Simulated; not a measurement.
The numbers below are computed, except where a source is named.
Species: the bismuth ion Bi2+. Configuration: [Xe] 4f14 5d10 6s1 6p1 6d1 (not the ground configuration). Code: a radial shooting solver on a logarithmic mesh with Libxc functionals. Model: Dirac Kohn-Sham, exchange-only LDA, spin-unpolarised, spherical densities, finite nucleus; open shells fill j = l - 1/2 first; Fermi nuclear charge, rms radius 5.5211 fm.

Radial electron density D(r) = 4 pi r^2 rho(r):

```
   r/bohr * D(r) (the largest magnitude, 155, reaches the edge; | marks zero)
0.0009743 |    *
 0.001342 |      *
 0.001848 |          *
 0.002545 |               *
 0.003504 |                      *
 0.004826 |                              *
 0.006646 |                                     *
 0.009152 |                                          *
   0.0126 |                                          *
  0.01736 |                                      *
   0.0239 |                                      *
  0.03292 |                                              *
  0.04533 |                                                      *
  0.06243 |                                                  *
  0.08597 |                                           *
   0.1184 |                                                 *
    0.163 |                                               *
   0.2245 |                              *
   0.3092 |                                 *
   0.4258 |                             *
   0.5864 |             *
   0.8075 |         *
    1.112 |      *
    1.531 |  *
    2.109 |*
    2.904 *
        4 *
    5.508 *
    7.585 *
    10.45 *
```

D(r) has 4 maxima, at r = 0.0106, 0.0487, 0.135, 0.346 bohr, and minima at 0.0209, 0.0867, 0.245 bohr, inside which lie 2.03, 11.04, 30.05 electrons.

The run behind this took 0.23 s on one thread (processor not recorded).
